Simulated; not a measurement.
Cl2Se, singlet, geometry from GFN2-xTB; BLYP/cc-pVDZ.

A correct input:

Here is a job for the program.
Input:
```yaml
crystal:
  periodic: [false, false, false]
  atoms:
    - {symbol: Se, position_ang: [0.00136488, 0.00124916, 0.68646471]}
    - {symbol: Cl, position_ang: [1.04133364, 1.25945705, -0.69083200]}
    - {symbol: Cl, position_ang: [-1.04406340, -1.26195537, -0.68209743]}
basis:
  gaussian:
    orbitals: cc-pVDZ
hamiltonian:
  xc: blyp
```

It converges to -3321.96545 Eh.

Edit:
Input:
```diff
   gaussian:
-    orbitals: cc-pVDZ
+    orbitals_basis: cc-pVDZ
 hamiltonian:
```

### Question
Predict the outcome of the edited job.

### Answer
A key is misspelt. The program stops before any SCF cycle: `Error: YAML parse error: error: line 9 column 5: unknown field 'orbitals_basis', expected one of orbitals, fitting, final_grid, nuclear_model, ghost_atoms, point_charges, symmetry_tolerance_ang, pivot_positions_ang, initial_orbitals, maximum_overlap, occupatio`.

Edit:
```diff
 crystal:
-  periodic: [false, false, false]
+  periodic: [true, true, true]
   atoms:
```

### Question
What happens when this is run?

### Answer
periodic was left true beside a Gaussian basis. The program stops before any SCF cycle: `Error: YAML parse error: error: line 2 column 3: crystal: missing field 'lattice' (a structure is typed as 'lattice' and 'atoms', a molecule's as 'atoms' in Å alone, or read from a run's directory, 'checkpoint')`.

Edit:
```diff
   xc: blyp
+magnetization: {spin_polarized: true, initial_magnetization: 1}
```

### Question
Predict the outcome of the edited job.

### Answer
initial_magnetization was given the multiplicity, not the unpaired electrons. The program stops before any SCF cycle: `Error: a molecule whose nuclei and cores have a total charge of 68 cannot have a net charge of 0 together with 1 unpaired electrons`.

Edit:
```diff
 crystal:
-  periodic: [false, false, false]
   atoms:
```

### Question
What does the program do after this edit?

### Answer
periodic was left out. The program stops before any SCF cycle: `Error: YAML parse error: error: line 2 column 3: crystal: missing field 'lattice' (a structure is typed as 'lattice' and 'atoms', a molecule's as 'atoms' in Å alone, or read from a run's directory, 'checkpoint')`.
